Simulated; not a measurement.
# A family of molecules: the HOMO–LUMO gap

Gas-phase molecules, one atom swapped for its congeners: C3H10BN `BN(C)CC`; C3H10AlN `CC[N](C)[AlH2]`; C3H10GaN `CC[N](C)[GaH2]`; C3H10InN `CC[N](C)[InH2]`. All are singlets with charge 0.

Shapes, held fixed at every level: PBE0-D4/def2-TZVP. Flexible molecules stand in one conformer, not always the lowest. Programs: an electronic-structure code. Values in eV.

| level | C3H10BN | C3H10AlN | C3H10GaN | C3H10InN |
| --- | --- | --- | --- | --- |
| SPW92/def2-TZVPP | 5.39 | 3.75 | 3.56 | 2.96 |
| r2SCAN-D4/def2-TZVPP | 6.02 | 4.32 | 4.07 | 3.41 |
| B3LYP-D4/def2-TZVPP | 7.15 | 5.34 | 5.10 | 4.36 |
| PBE0-D4/def2-TZVPP | 7.60 | 5.74 | 5.53 | 4.77 |
| r2SCAN0-D4/def2-TZVPP | 7.97 | 6.08 | 5.82 | 5.06 |
| wB97X-V/def2-TZVPP | 11.99 | 9.93 | 9.72 | 8.73 |
| wB97M-V/def2-TZVPP | 11.63 | 9.59 | 9.44 | 8.37 |

At wB97M-V/def2-TZVPP the HOMO–LUMO gap falls at every step, from 11.63 to 8.37 eV. Every level shows the same order. For atoms past krypton def2 sets carry core potentials with scalar relativity. Relativity is left out for Ga. Orbital gaps aren't excitation energies, and the LUMO depends on the basis.

Timing: 28 timed runs behind this (inputs of 15 atoms) needed 1.1 to 30 s of wall time each (median 4.7 s), on 4 to 8 threads of various Arm Neoverse and Intel Xeon processors (where recorded). Some hosts were shared with other jobs. The program was a development build.
